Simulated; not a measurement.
Consider the formal exchange of groups at a Ge–Si bond: `F[Si]1([GeH3])CS1` + `C#CC` → `CC#[C][GeH3]` + `F[SiH]1CS1`.

Computed with an electronic-structure code on PBE0-D4/def2-TZVP structures; ΔE is electronic, products minus reactants. CCSD(T)/CBS adds triple-zeta CCSD(T) − MP2 to the extrapolated MP2 energy (def2 sets, frozen cores). This one scheme is used for every species. Functionals use def2-TZVPP. B3LYP here is the variant with VWN-RPA as its local correlation; programs differ in this. For Ge outer-core shells are correlated without core-valence functions, which leaves a few kJ/mol of doubt a bond. Scalar relativity is left out up to krypton.

| level | ΔE (kJ/mol) | difference from CCSD(T)/CBS |
| --- | --- | --- |
| PBE-D4 | 15.5 | 12.5 |
| r2SCAN-D4 | 6.7 | 3.7 |
| PBE0-D4 | 11.0 | 8.0 |
| B3LYP-D4 | 7.6 | 4.6 |
| ωB97X-V | 2.4 | -0.6 |
| ωB97M-V | 3.0 | 0.0 |
| B2PLYP | -1.1 | -4.1 |
| PBE | 12.5 | 9.5 |
| r2SCAN | 6.0 | 3.0 |
| PBE0 | 8.2 | 5.2 |
| B3LYP | 2.8 | -0.2 |
| HF/def2-TZVPP | -14.6 | -17.6 |
| MP2/def2-TZVPP | -6.3 | -9.3 |
| SCS-MP2/def2-TZVPP | -9.8 | -12.8 |
| CCSD/def2-TZVPP | -3.9 | -6.9 |
| CCSD(T)/def2-TZVPP | -2.7 | -5.7 |
| HF/def2-QZVPP | -14.8 | -17.8 |
| MP2/def2-QZVPP | -3.2 | -6.2 |
| SCS-MP2/def2-QZVPP | -7.1 | -10.1 |
| HF/CBS(def2) | -14.8 | -17.8 |
| MP2/CBS(def2) | -0.7 | -3.7 |
| CCSD/CBS(def2) | 1.7 | -1.3 |
| CCSD(T)/CBS | 3.0 | 0 |

Largest T1 diagnostic among the species: 0.013.

The D4 term adds +4.8 kJ/mol with B3LYP and +2.8 kJ/mol with PBE0; it sums over pairs of atoms, weighted by their polarisabilities, and B3LYP, whose exchange is more repulsive, gets the larger term. From PBE to PBE0 (25 % exact exchange), in def2-TZVPP and without D4, ΔE moves by −4.3 kJ/mol.

CCSD(T)/CBS has its own doubt, a few kJ/mol and more with outer-core shells, so smaller differences from it don't rank the levels.

Wall times of runs on species here (7 to 10 atoms): PBE-D4/def2-TZVPP single point (4 runs), 0.7 to 4.1 s each; r2SCAN-D4/def2-TZVPP single point (4 runs), 1.4 to 6.5 s each; wB97X-V/def2-TZVPP single point (4 runs), 2.1 to 9.5 s each; wB97M-V/def2-TZVPP single point (4 runs), 2.6 to 13 s each; MP2/def2-QZVPP single point (3 runs), 10 to 23 s each; CCSD(T)/def2-TZVPP single point (4 runs), 7 to 80 s each. They ran on 2 to 4 threads of various AMD EPYC, Arm Neoverse and Intel Xeon processors. The hosts were shared, and the program was a development build.
